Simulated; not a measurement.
Results of a calculation; reference values are marked as such.
Kinetic energies: the exact non-interacting value of the Kohn-Sham orbitals and orbital-free approximations, as 100 (|E| - |E exact|)/|E exact|, negative where the magnitude is too small. Species: Cl2+ [Ne] 3s2 3p3; Rb4+ [Ar] 3d10 4s2 4p3; Cn [Rn] 5f14 6d10 7s2; Hg+ [Xe] 4f14 5d10 6s1. Level of theory: non-relativistic Kohn-Sham, r2SCAN, spin-polarised, spherical densities, point nucleus; meta-GGA in the generalised Kohn-Sham scheme (a radial shooting solver on a logarithmic mesh with Libxc functionals). Every spin shell is full or empty, so the densities are truly spherical. Functionals are evaluated on that one density, not self-consistently.

functional	Cl2+	Rb4+	Cn	Hg+
exact (hartree)	458.293	2934.14	40936.9	18408.7
Thomas-Fermi	-7.14	-5.82	-4.13	-4.61
von Weizsacker	-40.10	-53.93	-68.39	-64.58
TF + vW	+52.76	+40.26	+27.48	+30.80
TF + vW/9	-0.49	-0.70	-0.62	-0.68
TF + vW/5	+4.84	+3.40	+2.19	+2.47
LC94	+0.21	+0.06	+0.05	+0.02
Thakkar	-0.02	-0.47	-0.86	-0.78
PG1	+24.41	+17.13	+10.91	+12.41
DePristo-Kress	+0.11	-0.06	-0.19	-0.19

Time and hardware: 4 timed runs behind this needed 0.12 to 0.32 s of wall time each, on one thread (processor not recorded).
